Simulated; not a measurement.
The numbers below are computed, except where a source is named.
All-electron atom: No I in [Rn] 5f14 7s0.5 7p1.5 (fractional occupations, a model configuration). Level of theory: scalar-relativistic Kohn-Sham, PBEsol, spin-unpolarised, spherical densities, point nucleus (a radial shooting solver on a logarithmic mesh with Libxc functionals).

Radial electron density D(r) = 4 pi r^2 rho(r):

```
   r/bohr * D(r) (the largest magnitude, 207, reaches the edge; | marks zero)
 0.001131 |           *
 0.001338 |              *
 0.001583 |                *
 0.001873 |                   *
 0.002216 |                       *
 0.002621 |                          *
   0.0031 |                              *
 0.003638 |                                 *
 0.004304 |                                    *
 0.005091 |                                      *
 0.006023 |                                        *
 0.007124 |                                        *
 0.008428 |                                       *
  0.00997 |                                     *
  0.01179 |                                   *
  0.01384 |                                  *
  0.01637 |                                   *
  0.01937 |                                     *
  0.02291 |                                           *
   0.0271 |                                                *
  0.03206 |                                                     *
  0.03792 |                                                      *
  0.04486 |                                                   *
  0.05264 |                                              *
  0.06227 |                                           *
  0.07367 |                                             *
  0.08714 |                                                  *
   0.1031 |                                                     *
   0.1219 |                                                 *
   0.1442 |                                        *
   0.1706 |                                  *
   0.2002 |                                    *
   0.2369 |                                        *
   0.2802 |                                     *
   0.3315 |                            *
   0.3921 |                  *
   0.4638 |              *
   0.5487 |              *
   0.6491 |             *
   0.7617 |           *
    0.901 |        *
    1.066 |     *
    1.261 |    *
    1.492 |  *
    1.764 | *
    2.087 |*
    2.469 *
    2.897 *
    3.427 *
    4.054 *
    4.796 *
    5.673 *
    6.711 *
    7.939 *
    9.391 *
    11.02 *
    13.04 *
    15.42 *
```

D(r) has 5 maxima, at r = 0.00679, 0.0361, 0.103, 0.247, 0.562 bohr, and minima at 0.0145, 0.0643, 0.179, 0.502 bohr, inside which lie 1.81, 10.72, 30.33, 63.52 electrons.

The calculation behind this took 0.22 s of wall time on one thread (processor not recorded).
